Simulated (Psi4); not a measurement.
C₆H₁₇N₂Si, charge -1, singlet, geometry from GFN2-xTB (a state made from the parent by changing its charge) (a gas-phase anion, which may not be bound at this level); SVWN/STO-3G in Psi4.

Input for Psi4:
```
memory 2 GB

molecule mol {
-1 1
C     3.772358    1.100086   -0.446673
C     2.945001   -0.034774    0.172303
N     1.557888    0.221549   -0.000284
Si    0.426991   -0.858945    0.511808
N    -1.177848   -0.293179    0.081639
C    -2.251008   -1.183693    0.356866
C    -3.312773   -1.198480   -0.754442
C    -1.479465    1.087279    0.330057
C    -0.811487    1.983452   -0.705246
H     4.842582    0.922556   -0.323769
H     3.510447    2.042072    0.029901
H     3.543184    1.179201   -1.506784
H     3.267932   -0.990538   -0.295811
H     3.236007   -0.125110    1.241850
H     0.349629   -1.206247    1.996300
H     0.389939   -2.262421   -0.048213
H    -1.844946   -2.192325    0.446132
H    -2.754655   -0.949633    1.319990
H    -2.837081   -1.457009   -1.697250
H    -3.775916   -0.219196   -0.862853
H    -4.092148   -1.928815   -0.533309
H    -1.141671    1.397737    1.337014
H    -2.570009    1.244934    0.303578
H    -1.217382    1.774806   -1.693357
H    -0.967024    3.036966   -0.468067
H     0.247215    1.736432   -0.697339
}

set {
  basis sto-3g
  reference rks
}

energy('svwn')
print_variables()
```

The log (banner, timings and long lists left out):

```
   => Loading Basis Set <=

    Name: STO-3G
    Role: ORBITAL
    Keyword: BASIS

         ---------------------------------------------------------
                                   SCF
               by Justin Turney, Rob Parrish, Andy Simmonett
                          and Daniel G. A. Smith
                              RKS Reference
         ---------------------------------------------------------

  ==> Geometry <==

    Molecular point group: c1
    Full point group: C1

    Geometry (in Angstrom), charge = -1, multiplicity = 1:

       Center              X                  Y                   Z               Mass
    ------------   -----------------  -----------------  -----------------  -----------------
         C            3.760015845828     1.113648620579    -0.456520742983    12.000000000000
         C            2.932658845828    -0.021211379421     0.162455257017    12.000000000000
         N            1.545545845828     0.235111620579    -0.010131742983    14.003074004430
         SI           0.414648845828    -0.845382379421     0.501960257017    27.976926534650
         N           -1.190190154172    -0.279616379421     0.071791257017    14.003074004430
         C           -2.263350154172    -1.170130379421     0.347018257017    12.000000000000
         C           -3.325115154172    -1.184917379421    -0.764289742983    12.000000000000
         C           -1.491807154172     1.100841620579     0.320209257017    12.000000000000
         C           -0.823829154172     1.997014620579    -0.715093742983    12.000000000000
         H            4.830239845828     0.936118620579    -0.333616742983     1.007825032230
         H            3.498104845828     2.055634620579     0.020053257017     1.007825032230
         H            3.530841845828     1.192763620579    -1.516631742983     1.007825032230
         H            3.255589845828    -0.976975379421    -0.305658742983     1.007825032230
         H            3.223664845828    -0.111547379421     1.232002257017     1.007825032230
         H            0.337286845828    -1.192684379421     1.986452257017     1.007825032230
         H            0.377596845828    -2.248858379421    -0.058060742983     1.007825032230
         H           -1.857288154172    -2.178762379421     0.436284257017     1.007825032230
         H           -2.766997154172    -0.936070379421     1.310142257017     1.007825032230
[...]
   @DF-RKS iter   4:  -627.30124647664684   -2.59556e-02   1.41367e-03 ADIIS/DIIS
   @DF-RKS iter   5:  -627.30645718157928   -5.21070e-03   2.16224e-04 ADIIS/DIIS
   @DF-RKS iter   6:  -627.30661773826432   -1.60557e-04   5.94305e-05 DIIS
   @DF-RKS iter   7:  -627.30662722961517   -9.49135e-06   1.64672e-05 DIIS
   @DF-RKS iter   8:  -627.30662797922298   -7.49608e-07   3.20536e-06 DIIS
   @DF-RKS iter   9:  -627.30662801067353   -3.14506e-08   4.40310e-07 DIIS
  Energy and wave function converged.

  ==> Post-Iterations <==

   Electrons on quadrature grid:
      Ntotal   =   81.9999948065 ; deviation = -5.194e-06

    Orbital Energies [Eh]
    ---------------------

    Doubly Occupied:

[...]
    Virtual:

[...]
      66A      0.764686

    Final Occupation by Irrep:
              A
    DOCC [    41 ]
    NA   [    41 ]
    NB   [    41 ]

  @DF-RKS Final Energy:  -627.30662801067353

   => Energetics <=

    Nuclear Repulsion Energy =            569.0036531154364638
    One-Electron Energy =               -2011.1654442237318108
    Two-Electron Energy =                 886.4283126744554693
    DFT Exchange-Correlation Energy =     -71.5731495768336998
    Empirical Dispersion Energy =           0.0000000000000000
    VV10 Nonlocal Energy =                  0.0000000000000000
    Total Energy =                       -627.3066280106735348

Computation Completed

Properties will be evaluated at   0.000000,   0.000000,   0.000000 [a0]

Properties computed using the SCF density matrix

 Multipole Moments:

 ------------------------------------------------------------------------------------
     Multipole            Electronic (a.u.)      Nuclear  (a.u.)        Total (a.u.)
 ------------------------------------------------------------------------------------

 L = 1.  Multiply by 2.5417464519 to convert [e a0] to [Debye]
 Dipole X            :          0.3122159           -1.8891620           -1.5769461
 Dipole Y            :         -1.9554163            2.0759818            0.1205655
 Dipole Z            :          1.4637001           -1.5073725           -0.0436724
 Magnitude           :                                                    1.5821512

 ------------------------------------------------------------------------------------

  Variable Map:
  ----------------------------------------------------------------------------
[...]
  Array Variable Map:
  ----------------------------------------------------------------------------
[...]
[...]
```
